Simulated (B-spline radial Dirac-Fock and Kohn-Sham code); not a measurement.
**X-ray lines that fill the M5 vacancy in Rf⁺**

System: Rf⁺, configuration [Rn] 5f14 6d1 7s2 (predicted ground configuration).

The computed values come from a radial atomic solver: a relativistic independent-particle model: LDA orbitals of the hole state, radiative multipoles to third order, Auger rates from the Coulomb interaction with a continuum orbital, Dirac-Fock energies.

```
       line  multipole  energy (eV)  width (meV)  share (%)
Mζ1 (M5-N3)         E1       3436.4         9.08       2.42
Mα2 (M5-N6)         E1       4300.5         15.7       4.18
Mα1 (M5-N7)         E1       4323.2          308       81.9
      M5-O3         E1       4686.7         2.30      0.612
      M5-P3         E1       4987.3        0.358     0.0954
      M5-O6         E1       4997.6         1.97      0.525
      M5-O7         E1       5000.5         38.3       10.2
```

The listed lines hold 100.0 % of the radiative rate. The radiative width is 0.376 eV in the length form and 0.377 eV in the velocity form; the two differ because the transition energies are not eigenvalue differences of the potential that gave the orbitals.
